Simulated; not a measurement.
Values are calculated unless marked as measured or tabulated.
Initial-state core-level shifts of neutral flerovium when its valence configuration changes from [Rn] 5f14 6d10 7s2 7p2. Code: a radial shooting solver on a logarithmic mesh with Libxc functionals. Model: scalar-relativistic Kohn-Sham, PBE, spin-polarised, spherical densities, point nucleus; open shells are filled with parallel spins first (spin-orbit coupling, left out, can overturn this in heavy ions). Shifts are changes of the shell-averaged eigenvalues in eV (positive: less bound).

valence                     2s       3p       4s       4f
5f13.5 6d10 7s2 7p2.5   -7.170   -7.627   -7.422   -7.416
5f14 6d10 7s1 7p3       -2.107   -2.120   -2.131   -2.131
5f14 6d9 7s2 7p3        -4.555   -4.517   -4.490   -4.484
5f12 6d10 7s2 7p4      -29.478  -31.352  -30.454  -30.419
5f14 6d9.5 7s1 7p3.5    -4.524   -4.517   -4.513   -4.510
5f14 6d8.5 7s2 7p3.5    -6.995   -6.934   -6.890   -6.881
5f13 6d10 7s2 7p3      -14.424  -15.347  -14.923  -14.910
5f13.5 6d9.5 7s1 7p4   -11.839  -12.286  -12.073  -12.063
5f13.5 6d8.5 7s2 7p4   -14.380  -14.768  -14.510  -14.493

Time and hardware: 10 timed runs behind this took 0.55 to 0.59 s of wall time each (median 0.56 s), on one thread (processor not recorded).
